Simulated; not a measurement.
Basis-set extrapolation for C3H3F3O2 (`COC(=O)C(F)(F)F`) (PBE0-D4/def2-TZVP geometry, frozen core, the Gaussian-basis code of the program). Multiplicity 1, RHF reference.

```csv
,def2-TZVPP,def2-QZVPP
HF,-563.645909,-563.670549
MP2 correlation,-1.679405,-1.820563
CCSD(T) correlation,-1.756253,not run
```

Energies in hartree. Use E(X) = E(∞) + A·exp(−7.88·√X) for Hartree–Fock and E(X) = E(∞) + B·X^(−2.97) for correlation, with X = 3 and 4, and add CCSD(T) minus MP2 of the smaller set to the MP2 limit.

Task: What is the CCSD(T) energy at the basis-set limit?

Result: HF limit: -563.670549 + (-0.024640) × 0.13774 = -563.67394. MP2 limit: -1.820563 + (-0.141158) × 0.74074 = -1.92512. Higher-order term: -1.756253 − (-1.679405) = -0.07685. Total: -565.67591 hartree, 171.8 kcal/mol below CCSD(T)/def2-TZVPP.

Wall-clock time of a run on this molecule: PBE0-D4/def2-TZVP vibrational analysis, 95 s. It ran on one NVIDIA H100 GPU, with 2 threads of AMD EPYC 7R13. Shared host and GPU; development build.
